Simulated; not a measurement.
Program: an electronic-structure code. Geometries: PBE0-D4/def2-TZVP. ΔE: electronic, gas phase. CBS: MP2 limit from def2 TZ/QZ plus the TZ coupled-cluster correction, frozen cores. For Ge outer-core shells are correlated without core-valence functions, which leaves a few kJ/mol of doubt a bond. Scalar relativity is left out up to krypton. One conformer a species, not always the lowest.

Reaction (substitution at a C–N bond): `CC(C)NB(F)Cl` + `CC(C)[O][Ge][OH]` → `CC(C)[O][Ge][O]C(C)C` + `NB(F)Cl`

`CC(C)NB(F)Cl`:

Cartesian coordinates in Å:
```
C 0.853 1.284 -0.609
C -0.206 0.306 -0.126
C -0.881 0.789 1.148
N 0.368 -1.014 0.067
B 0.040 -2.208 -0.555
F 0.691 -3.325 -0.235
Cl -1.228 -2.326 -1.782
H 1.645 1.399 0.139
H 1.309 0.935 -1.537
H 0.418 2.270 -0.786
H -0.965 0.199 -0.904
H -0.153 0.884 1.960
H -1.656 0.089 1.466
H -1.340 1.768 0.997
H 1.104 -1.052 0.758
```

`CC(C)[O][Ge][OH]`:

Z-matrix (Å, degrees):
```
C
C 1 1.517
H 1 1.095 2 110.3
H 1 1.091 2 110.4 3 119.7
H 1 1.093 2 111.0 3 -119.9
C 2 1.518 1 111.9 3 59.2
O 2 1.416 1 109.8 3 -66.9
H 2 1.098 1 108.4 3 178.3
H 6 1.093 2 110.8 1 -178.4
H 6 1.092 2 110.4 1 61.9
H 6 1.094 2 111.3 1 -57.6
Ge 7 1.797 2 127.8 1 90.1
O 12 1.778 7 93.8 2 -177.0
H 13 0.965 12 111.0 7 0.4
```

`CC(C)[O][Ge][O]C(C)C`:

Z-matrix (Å, degrees):
```
C
C 1 1.514
H 1 1.093 2 110.6
H 1 1.092 2 110.6 3 -120.2
H 1 1.093 2 110.3 3 120.1
O 2 1.424 1 107.7 3 178.7
C 2 1.516 1 112.4 3 -60.4
H 2 1.096 1 109.5 3 60.2
Ge 6 1.771 2 127.8 1 -150.2
H 7 1.092 2 110.4 1 178.3
H 7 1.093 2 110.2 1 -61.4
H 7 1.093 2 110.7 1 58.5
O 9 1.795 6 97.7 2 -0.8
C 13 1.417 9 121.3 6 178.7
C 14 1.515 13 109.0 9 -118.7
C 14 1.515 13 108.9 9 118.6
H 14 1.103 13 109.9 9 -0.1
H 15 1.093 14 110.9 13 -179.8
H 15 1.093 14 110.0 13 -59.7
H 15 1.092 14 110.7 13 59.8
H 16 1.092 14 110.7 13 -60.0
H 16 1.093 14 110.0 13 59.5
H 16 1.093 14 110.9 13 179.6
```

`NB(F)Cl`:

Z-matrix (Å, degrees):
```
N
B 1 1.388
H 1 1.003 2 122.7
H 1 1.005 2 122.0 3 180.0
F 2 1.328 1 120.6 3 -180.0
Cl 2 1.766 1 121.2 3 -0.0
```

```json
{"level": "HF/def2-TZVPP", "ΔE (kJ/mol)": "-1.5"}
{"level": "CCSD/def2-TZVPP", "ΔE (kJ/mol)": "5.0"}
{"level": "MP2/def2-QZVPP", "ΔE (kJ/mol)": "8.3"}
{"level": "MP2/CBS(def2)", "ΔE (kJ/mol)": "9.0"}
```

Problem. What does CCSD(T)/CBS give? (Estimate.)

Solution. The program gave: +6.5 kJ/mol. The listed levels differ from it by -8.0, -1.5, 1.8, 2.5 kJ/mol.

Largest T1 diagnostic among the species: 0.014.

In def2-TZVPP, CCSD(T) changes the Hartree–Fock value by +6.2 kJ/mol (the triples alone add −0.3 kJ/mol) and MP2 changes it by +8.7 kJ/mol.

CCSD(T)/CBS has its own doubt, a few kJ/mol and more with outer-core shells, so smaller differences from it don't rank the levels.

Wall times of runs on species here (6 to 23 atoms): PBE0-D4/def2-TZVPP single point (4 runs), 1.8 to 2.7 s each on 2 to 4 threads, plus one NVIDIA H100 GPU for 3 of the runs; MP2/def2-QZVPP single point (4 runs), 4.4 to 21 s each on 2 to 4 threads, plus one NVIDIA H100 GPU for 3 of the runs; PBE0-D4/def2-TZVP relaxation (4 runs), 19 to 20 s each on 2 to 4 threads, plus one NVIDIA H100 GPU for 3 of the runs; CCSD(T)/def2-TZVPP single point (4 runs), 10 to 74 s each on 2 to 4 threads, plus one NVIDIA H100 GPU for 3 of the runs; PBE0-D4/def2-TZVP vibrational analysis, 89 s on 2 threads. The processor was AMD EPYC 7R13 (where recorded). Some hosts and some GPUs were shared, so the times are rough. The program was a development build.
